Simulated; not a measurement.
Nudged elastic band run: Cl$_{2}$H$_{3}$Sn

Input file:

```yaml
crystal:
  periodic: [false, false, false]
  atoms:
    - { symbol: Sn, position_ang: [0.008873, -0.01424, -0.194686] }
    - { symbol: Cl, position_ang: [-0.072493, 0.128715, 2.142763] }
    - { symbol: H, position_ang: [1.642539, 0.083844, -0.66245] }
    - { symbol: Cl, position_ang: [-1.086091, 1.881658, -1.028306] }
    - { symbol: H, position_ang: [-0.893293, -1.380158, -0.661194] }
    - { symbol: H, position_ang: [0.086664, -0.153019, 5.432572] }
magnetization:
  spin_polarized: true
  initial_magnetization: 1
basis:
  gaussian: { orbitals: def2-SVP }
hamiltonian:
  xc: pbe0
  dispersion: d4
neb:
  order_check: false
  images: 5
  f_tol: 0.03
  max_iterations: 60
  final_atoms:
    - { symbol: Sn, position_ang: [0.01970084, -0.03310957, -0.25950658] }
    - { symbol: Cl, position_ang: [0.00278424, -0.00649198, 3.4608254] }
    - { symbol: H, position_ang: [1.61692664, 0.05817688, -0.92682317] }
    - { symbol: Cl, position_ang: [-1.09517507, 1.89788529, -1.06794771] }
    - { symbol: H, position_ang: [-0.85793383, -1.37071768, -0.92684611] }
    - { symbol: H, position_ang: [-0.00010382, 0.00105705, 4.74899717] }
  initial_path:
    images:
      - { positions_ang: [[0.008873, -0.01424, -0.194686], [-0.072493, 0.128715, 2.142763], [1.642539, 0.083844, -0.66245], [-1.086091, 1.881658, -1.028306], [-0.893293, -1.380158, -0.661194], [0.086664, -0.153019, 5.432572]] }
      - { positions_ang: [[0.00593569, -0.00952987, -0.12978547], [-0.04836991, 0.08589126, 2.31518052], [1.64199311, 0.05585191, -0.63472347], [-1.10241008, 1.9098874, -0.95314551], [-0.8686459, -1.39344323, -0.63388024], [0.05769608, -0.10185746, 5.06505318]] }
      - { positions_ang: [[0.00299839, -0.00481974, -0.06488494], [-0.02424682, 0.04306751, 2.48759804], [1.64144722, 0.02785981, -0.60699695], [-1.11872915, 1.9381168, -0.87798502], [-0.84399879, -1.40672846, -0.60656648], [0.02872816, -0.05069592, 4.69753436]] }
      - { positions_ang: [[6.108e-05, -0.00010961, 1.558e-05], [-0.00012373, 0.00024377, 2.66001555], [1.64090133, -0.00013228, -0.57927042], [-1.13504823, 1.96634619, -0.80282453], [-0.81935169, -1.42001369, -0.57925272], [-0.00023976, 0.00046562, 4.33001553]] }
      - { positions_ang: [[0.00660767, -0.0111096, -0.08649181], [0.00084559, -0.00200148, 2.92695217], [1.63290976, 0.01930411, -0.69512134], [-1.12175718, 1.94352589, -0.89119892], [-0.8322124, -1.40358169, -0.69511719], [-0.00019444, 0.00066276, 4.46967608]] }
      - { positions_ang: [[0.01315425, -0.02210958, -0.17299919], [0.00181491, -0.00424673, 3.19388878], [1.6249182, 0.0387405, -0.81097225], [-1.10846612, 1.92070559, -0.97957331], [-0.84507311, -1.38714968, -0.81098165], [-0.00014913, 0.00085991, 4.60933663]] }
      - { positions_ang: [[0.01970084, -0.03310957, -0.25950658], [0.00278424, -0.00649198, 3.4608254], [1.61692664, 0.05817688, -0.92682317], [-1.09517507, 1.89788529, -1.06794771], [-0.85793383, -1.37071768, -0.92684611], [-0.00010382, 0.00105705, 4.74899717]] }
```

Launched with:

```bash
$ dft run input.yaml --threads 2 --pin off --max-ram 3072MiB --backend cpu --events-out ev --progress --plain --runs-dir out
```

Output, in part (warnings, iteration lines, the closing report on the highest movable image, with atoms numbered from 0):

```
NEB end point (image 0): max|allowed force component| = 1.697e-3 eV/Å (the criterion of neb.relax_end_points is 1.000e-2)
NEB end point (image 6): max|allowed force component| = 4.413e-3 eV/Å (the criterion of neb.relax_end_points is 1.000e-2)
NEB iter   1: max|band force component| = 3.678e0 eV/Å  barrier→ = 0.3468 eV  barrier← = 0.9166 eV  Δτ_max = 0.2000 Å  (195 SCF iters)
NEB iter   2: max|band force component| = 1.865e0 eV/Å  barrier→ = 0.2650 eV  barrier← = 0.8349 eV  Δτ_max = 0.2000 Å  (152 SCF iters)
NEB iter   3: max|band force component| = 7.866e0 eV/Å  barrier→ = 0.1437 eV  barrier← = 0.7135 eV  Δτ_max = 0.1000 Å  (152 SCF iters)
NEB iter   4: max|band force component| = 1.161e0 eV/Å  barrier→ = 0.1907 eV  barrier← = 0.7606 eV  Δτ_max = 0.1482 Å  (148 SCF iters)
NEB iter   5: max|band force component| = 5.156e-1 eV/Å  barrier→ = 0.2597 eV  barrier← = 0.8296 eV  Δτ_max = 0.0968 Å  (147 SCF iters)
NEB iter   6: max|band force component| = 3.231e-1 eV/Å  barrier→ = 0.2679 eV  barrier← = 0.8378 eV  CI = image 3  Δτ_max = 0.0240 Å  (135 SCF iters)
NEB iter   7: max|band force component| = 6.003e-2 eV/Å  barrier→ = 0.2731 eV  barrier← = 0.8430 eV  CI = image 3  Δτ_max = 0.0432 Å  (133 SCF iters)
NEB iter   8: max|band force component| = 7.811e-2 eV/Å  barrier→ = 0.2730 eV  barrier← = 0.8429 eV  CI = image 3  Δτ_max = 0.0099 Å  (125 SCF iters)
NEB iter   9: max|band force component| = 2.701e-2 eV/Å  barrier→ = 0.2730 eV  barrier← = 0.8429 eV  CI = image 3  Δτ_max = 0.0000 Å  (256 SCF iters)
Total energy: -30908.68403669 eV, -1135.8731876898 hartree
Atom 0 at     0.014123    -0.020810     0.037019 Å, force     0.000006    -0.001455     0.002181 eV/Å
Atom 1 at    -0.021954     0.045414     2.502241 Å, force     0.000219    -0.001577    -0.001006 eV/Å
Atom 2 at     1.640846     0.069899    -0.484158 Å, force     0.000265     0.000631     0.000244 eV/Å
Atom 3 at    -1.089739     1.887507    -0.776799 Å, force    -0.000195     0.000689     0.000155 eV/Å
Atom 4 at    -0.880310    -1.385309    -0.476625 Å, force    -0.000542    -0.000069    -0.001809 eV/Å
Atom 5 at     0.023233    -0.049901     4.227020 Å, force     0.000247     0.001782     0.000235 eV/Å
Dipole moment:     0.232843    -0.403186    -0.184672 e Å
```

It converged. A vibrational analysis at the climbing image gives one clearly imaginary mode, 846i cm⁻¹: a first-order saddle point.

Final band (atoms are numbered from 1 in the order of the input):

```json
{"image": "0", "path coordinate (Å)": "0.00", "energy (eV)": "0.000", "Sn1–Cl2 (Å)": "2.34", "Cl2–H6 (Å)": "3.31"}
{"image": "1", "path coordinate (Å)": "0.45", "energy (eV)": "0.008", "Sn1–Cl2 (Å)": "2.34", "Cl2–H6 (Å)": "2.82"}
{"image": "2", "path coordinate (Å)": "0.91", "energy (eV)": "0.070", "Sn1–Cl2 (Å)": "2.35", "Cl2–H6 (Å)": "2.32"}
{"image": "3", "path coordinate (Å)": "1.36", "energy (eV)": "0.273", "Sn1–Cl2 (Å)": "2.47", "Cl2–H6 (Å)": "1.73"}
{"image": "4", "path coordinate (Å)": "1.84", "energy (eV)": "-0.410", "Sn1–Cl2 (Å)": "2.97", "Cl2–H6 (Å)": "1.31"}
{"image": "5", "path coordinate (Å)": "2.32", "energy (eV)": "-0.549", "Sn1–Cl2 (Å)": "3.35", "Cl2–H6 (Å)": "1.29"}
{"image": "6", "path coordinate (Å)": "2.79", "energy (eV)": "-0.570", "Sn1–Cl2 (Å)": "3.72", "Cl2–H6 (Å)": "1.29"}
```

The run took 2.3 min on 2 threads of Arm Neoverse V2, with other jobs on the host, peak memory 0.23 GiB.
